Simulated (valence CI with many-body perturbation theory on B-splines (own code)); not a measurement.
Ds⁷⁹⁺ in brief

Computed by relativistic CI+MBPT: three valence electrons over a frozen Dirac-Fock core [Ar] 3d10, radial functions for each j: 9 s, 9 p, 8 d, 6 f, 3 g, 1 h, with the one-electron correlation potential Σ1, the two-electron term Σ2, the three-electron term Σ3, Breit, model QED; selected CI, second order for the rest, scaled by the run's own slope (own B-spline code, finite nucleus).

No measured spectrum was set against this ion. As an estimate, large intervals hold to a few tenths of a per cent, small ones and those within an open d or f shell to about a per cent.

Levels are named by their leading jj configuration (3d3/2^4 stands for four electrons in 3d with j = 3/2), which in mixed levels can hold well under half, so a name can repeat and another be missing.

Rates and lifetimes use the calculated energies. Strong lines usually hold to 10 to 20 %, long lifetimes can be off by a factor of two.

What is the ground level?

(4s^2 4p1/2) J=1/2, composition 100 % 4s2 4p 2P°, g = 0.644.

Where does the other parity begin?

At (4s 4p1/2^2) J=1/2, 1654.2 × 10³ cm⁻¹.

What is the ionisation energy?

7351 eV; NIST lists 7350 ± 140 eV (theoretical).

What are the static dipole polarisabilities of the lowest levels?

(4s^2 4p1/2) J=1/2 0.00293 bohr³, of which the core gives 0.000295.

Among levels below 16107 × 10³ cm⁻¹, which E1 lines absorb most strongly from the ground level?

to (4s^2 4d3/2) J=3/2 at 1.063 nm, f = 1.24; to (4s 4p1/2 4p3/2) J=3/2 at 1.148 nm, f = 0.655; to (4s 4p1/2 4p3/2) J=1/2 at 1.144 nm, f = 0.564.

How well does LS coupling describe the low levels?

Among the lowest 20 levels the leading LS term, summed over configurations, holds 64 % on average. For single configurations the figures are 63 % in LS and 98 % in jj coupling. Terms mix most in the J = 3/2 level at 11079 × 10³ cm⁻¹, where the leading one holds 33 %.

Timing: the calculation behind this needed 35 s on one thread of Arm Neoverse V1. The host was shared with other jobs.
